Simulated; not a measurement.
Rf VII, configuration [Rn] 5f12. Method: Dirac Kohn-Sham, LDA (Slater exchange, Perdew-Wang correlation), spin-unpolarised, spherical densities, finite nucleus; open shells fill j = l - 1/2 first; Fermi nuclear charge, rms radius 5.95 fm (estimated from 0.836 A^(1/3) + 0.57 fm); computed with a radial shooting solver on a logarithmic mesh with Libxc functionals.

Radial electron density D(r) = 4 pi r^2 rho(r):

```
   r/bohr * D(r) (the largest magnitude, 207, reaches the edge; | marks zero)
0.0007413 |        *
0.0009887 |           *
 0.001329 |                *
 0.001773 |                     *
 0.002365 |                            *
 0.003154 |                                   *
 0.004207 |                                         *
 0.005656 |                                             *
 0.007543 |                                             *
  0.01006 |                                           *
  0.01342 |                                       *
   0.0179 |                                        *
  0.02406 |                                               *
  0.03209 |                                                      *
   0.0428 |                                                   *
  0.05709 |                                             *
  0.07614 |                                                *
   0.1024 |                                                      *
   0.1365 |                                           *
   0.1821 |                                    *
   0.2429 |                                         *
    0.324 |                            *
   0.4321 |               *
   0.5809 |              *
   0.7748 |          *
    1.033 |     *
    1.378 |  *
    1.838 |*
    2.472 *
    3.297 *
    4.397 *
```

D(r) has 5 maxima, at r = 0.00680, 0.0348, 0.0992, 0.239, 0.528 bohr, and minima at 0.0151, 0.0614, 0.172, 0.499 bohr, inside which lie 2.16, 10.71, 30.24, 64.59 electrons.

Timing: the run behind this took 0.2 s of wall time on one thread (processor not recorded).
